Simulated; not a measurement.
```yaml
crystal:
  periodic: [false, false, false]
  atoms:
    - {symbol: Cu, position_ang: [1.046705, 0.798456, 0.139331]}
    - {symbol: Cu, position_ang: [-1.046376, -0.798122, -0.143285]}
    - {symbol: Br, position_ang: [-1.201987, 1.514863, 0.069956]}
    - {symbol: Br, position_ang: [1.201671, -1.515332, -0.065112]}
    - {symbol: Br, position_ang: [-2.165121, -2.731733, -0.395043]}
    - {symbol: Br, position_ang: [2.165108, 2.731868, 0.394153]}
basis:
  gaussian: {orbitals: def2-TZVP}
total_charge: 1
magnetization: {spin_polarized: true, initial_magnetization: 1}
hamiltonian: {xc: pbe0, dispersion: d4}
scf: {omitted_lower_state_checks: [starts]}
output: {orbitals: {seedname: orbitals}}
```

```sh
$ dft run in.yaml --threads 4 --pin off --events-out ev --progress --plain --max-ram 4787MiB
```

Q: Does this run fit into the memory that it is given?

A: No. It has 282 basis functions, and the program plans for 6 GiB where 5 GiB are given.

Run time: the PBE0-D4/def2-TZVP single point behind this (6 atoms in its input) lasted 3.8 s of wall time on 4 threads of Intel Xeon Platinum 8259CL. The host was shared, and the program was a development build.
